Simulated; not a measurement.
Species: Cu2.5+. Configuration: [Ar] 3d(up 4.75, down 3.75) (fractional occupations, a model configuration). All-electron calculation, scalar-relativistic Kohn-Sham, r2SCAN, spin-polarised, spherical densities, finite nucleus; meta-GGA in the generalised Kohn-Sham scheme; Fermi nuclear charge, rms radius 3.8823 fm. Program: a radial shooting solver on a logarithmic mesh with Libxc functionals.

Radial electron density D(r) = 4 pi r^2 rho(r):

```
   r/bohr * D(r) (the largest magnitude, 40.3, reaches the edge; | marks zero)
 0.005747 |      *
 0.007306 |          *
 0.009287 |              *
  0.01181 |                    *
  0.01501 |                           *
  0.01908 |                                   *
  0.02426 |                                          *
  0.03083 |                                              *
   0.0392 |                                               *
  0.04983 |                                            *
  0.06335 |                                       *
  0.08118 |                                     *
   0.1032 |                                         *
   0.1312 |                                                  *
   0.1668 |                                                      *
    0.212 |                                                *
   0.2695 |                                  *
   0.3426 |                        *
   0.4356 |                         *
   0.5537 |                             *
   0.7039 |                            *
   0.8948 |                   *
    1.138 |          *
    1.446 |   *
    1.838 |*
    2.337 *
    2.971 *
```

D(r) has 3 maxima, at r = 0.0365, 0.165, 0.600 bohr, and minima at 0.0780, 0.377 bohr, inside which lie 2.09, 10.84 electrons.

Timing: the calculation behind this needed 0.22 s of wall time on one thread (processor not recorded).
